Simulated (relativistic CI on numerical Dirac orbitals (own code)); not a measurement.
## Level scheme of Md²⁹⁺

These numbers are calculated, not measured: Dirac-Coulomb-Breit CI, KLI orbitals optimised for each configuration, model QED (radiative potential, 1s self-energy scaled to tabulated hydrogen-like ionisation energies), unscaled Slater integrals (own radial code, finite nucleus).

CI space (outside the closed core [Kr] 4d10 4f14): 5s2 5p6 5d4, 5s2 5p6 5d3 5f, 5s2 5p5 5d5, 5s2 5p6 5d3 6s, 5s2 5p6 5d3 5g, 5s 5p6 5d5, 5s2 5p5 5d4 5f, 5s2 5p6 5d3 6p, 5s2 5p6 5d2 5f 6s, 5s2 5p5 5d4 5g, 5s 5p6 5d4 5f, 5s2 5p6 5d2 6s 6p, 5s2 5p6 5d3 6d, 5s2 5p5 5d4 6s, 5s2 5p6 5d3 6f, 5s2 5p6 5d3 7s, 5s2 5p6 5d3 7p, 5s2 5p6 5d2 6s2, 5s2 5p6 5d 5f 6s2, 5s2 5p6 5d 5g 6s2, 5s2 5p5 5d2 5f 6s2, 5p6 5d6, 5p5 5d7, 5p5 5d6 5f. Double excitations out of closed p, d and f shells are left out; levels of such configurations are missing from the list, as are those of other unlisted configurations, and high levels can miss mixing partners. These lack a partner that the ground configuration has and come out too high: 5s2 5p5 5d4 5g, 5s2 5p5 5d4 6s.

The lowest level is 5s2 5p6 5d4 3P_0, with 59 % of that term; Hund's rules for 5s2 5p6 5d4 give 5D with J = 0, of which the calculation keeps J, while another term leads.

```csv
No.,Configuration,Term,J,E (cm⁻¹),%,jj configuration (%)
1,5s2 5p6 5d4,3P,0,0,59,5d3/2^4 (98)
2,5s2 5p6 5d4,5D,1,139225,58,5d3/2^3 5d5/2 (98)
3,5s2 5p6 5d4,3F,4,168001,28,5d3/2^3 5d5/2 (98)
4,5s2 5p6 5d4,5D,2,173527,33,5d3/2^3 5d5/2 (94)
5,5s2 5p6 5d4,3F,3,180487,29,5d3/2^3 5d5/2 (95)
6,5s2 5p6 5d4,5D,0,300842,65,5d3/2^2 5d5/2^2 (97)
7,5s2 5p6 5d4,5D,2,301121,53,5d3/2^2 5d5/2^2 (95)
8,5s2 5p6 5d4,3H,4,307202,40,5d3/2^2 5d5/2^2 (98)
9,5s2 5p6 5d4,5D,3,310060,48,5d3/2^2 5d5/2^2 (94)
10,5s2 5p6 5d4,3H,5,319973,66,5d3/2^2 5d5/2^2 (99)
11,5s2 5p6 5d4,1I,6,327776,53,5d3/2^2 5d5/2^2 (99)
12,5s2 5p6 5d4,3D,1,331022,42,5d3/2^2 5d5/2^2 (96)
13,5s2 5p6 5d4,3F,3,338228,44,5d3/2^2 5d5/2^2 (97)
14,5s2 5p6 5d4,3G,4,340726,53,5d3/2^2 5d5/2^2 (98)
15,5s2 5p6 5d4,3F,2,344258,33,5d3/2^2 5d5/2^2 (97)
16,5s2 5p6 5d4,3F,2,376220,50,5d3/2^2 5d5/2^2 (97)
17,5s2 5p6 5d4,3F,4,383523,64,5d3/2^2 5d5/2^2 (97)
18,5s2 5p6 5d4,1D,2,413204,44,5d3/2^2 5d5/2^2 (94)
19,5s2 5p6 5d4,3P,0,451903,55,5d3/2^2 5d5/2^2 (86)
20,5s2 5p6 5d4,5D,4,470253,38,5d3/2 5d5/2^3 (96)
21,5s2 5p6 5d4,3F,3,473055,41,5d3/2 5d5/2^3 (97)
22,5s2 5p6 5d4,3D,1,485664,49,5d3/2 5d5/2^3 (97)
23,5s2 5p6 5d4,3G,5,487162,66,5d3/2 5d5/2^3 (99)
24,5s2 5p6 5d4,3H,6,488968,53,5d3/2 5d5/2^3 (99)
25,5s2 5p6 5d4,3F,2,507215,45,5d3/2 5d5/2^3 (96)
26,5s2 5p6 5d4,3D,3,511191,35,5d3/2 5d5/2^3 (98)
27,5s2 5p6 5d4,1S,0,528561,74,5d3/2 5d5/2^3 (83)
28,5s2 5p6 5d4,3P,1,544694,88,5d3/2 5d5/2^3 (98)
29,5s2 5p6 5d4,3F,3,544937,65,5d3/2 5d5/2^3 (99)
30,5s2 5p6 5d4,1G,4,548515,64,5d3/2 5d5/2^3 (97)
```

Energies count from the lowest computed level. Filled j subshells are mostly left out of the jj labels.

The mean weight of the leading LS term, summed over parents, in these 30 levels is 51 %, and that of the leading jj configuration (from the same eigenvectors) 96 %, so jj coupling describes them better and the LS labels are nominal.

At this charge energies of transitions that change n are usually good to better than 1 %, and those within a shell (Δn = 0) to a few per cent. Terms inside the open d or f shell come out 10 to 20 % too wide with unscaled integrals.

LS names give the leading component of a level, which can be under half, so a name can repeat, a term be missing and a line seem to break the LS rules.

Cost: the run behind this took 18 s of wall time on one thread of Arm Neoverse V1. The host was shared with other jobs.
